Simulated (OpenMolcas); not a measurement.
Cr3+ with 6 ligands (cyanide (C-bound)) in octahedral coordination (Oh). A charge of +0.5 e stands 3.2 Å behind each ligand. Ligand basis ANO-RCC-VDZP.

| Property | Result |
| --- | --- |
| Program | OpenMolcas |
| Method | SS-CASPT2, IPEA 0.25 Eh, imaginary shift 0.1 Eh (closed shells correlated: 3s 3p and the ligand valence shells) |
| Basis | ANO-RCC-VDZP [5s4p2d1f] |
| Scalar Hamiltonian | DKH2, point nucleus |
| Active space | 3 electrons in 5 orbitals (3d) |
| State averaging | 2S+1 = 4 even, 10 roots; 2S+1 = 2 even, 40 roots |
| Spin-orbit coupling | RASSI with atomic mean-field integrals over the reference wave functions |

All ligands move together. At R = 1.99 Å the first state of the same spin is 34400 cm-1, and at R = 2.07 Å it is 28250 cm-1.

A third run gives 42890 cm-1. What distance was it run at?

With a power law R^-n the two known points give n = -ln(28250 / 34400) / ln(2.07 / 1.99) = 5.00. Then R = 1.99 × (34400 / 42890)^(1/5.00) = 1.904 Å. The run was at 1.9 Å, so the estimate is off by +0.004 Å.

Roots that are degenerate in the reference are averaged as groups; the widest CASPT2 spread within a group is 770 cm-1 (the 3-fold group of multiplicity 2 near 40800 cm-1 above the lowest state of its run, R = 2.07). Shifts and gaps below about the spread of the groups concerned are not significant. Over all roots computed the reference weight is 0.54 to 0.56 in R = 1.9, 0.55 to 0.56 in R = 1.99, 0.55 to 0.56 in R = 2.07; a low but even weight reflects the number of correlated electrons. Ligand-to-metal charge-transfer states are missing. With cyanide B can be far above the real value. With no ligand orbital active B as a rule stays too high, so bands that hang on it stand too high and its fall with covalency is understated. With one d shell and no ligand orbital active, 10Dq can be off by a tenth or more. No π* orbital is active, which lowers the field, and the bond length is a model value, so 10Dq can be off either way by tens of per cent, and charge-transfer states below the high d-d states are missing. The least metal-like active orbital is 78 % on the metal (Löwdin) and no ligand orbital is active, so the numbers are rough (holds for R = 1.9). The least metal-like active orbital is 81 % on the metal (Löwdin) and no ligand orbital is active, so the numbers are rough (holds for R = 1.99). The least metal-like active orbital is 83 % on the metal (Löwdin) and no ligand orbital is active, so the numbers are rough (holds for R = 2.07). No measured value stands beside these numbers; the geometry was imposed, not optimised, and the real ion may take another.

Run times: 3 timed runs behind this (inputs of 13 atoms) took 8.4 to 10 min of wall time each, on one thread of Arm Neoverse V1 or Arm Neoverse V2. Launch command: `OMP_NUM_THREADS=1 MOLCAS_MEM=2457 MOLCAS_PROJECT=a pymolcas a.inp > a.log`. The hosts were shared, so the times are rough.
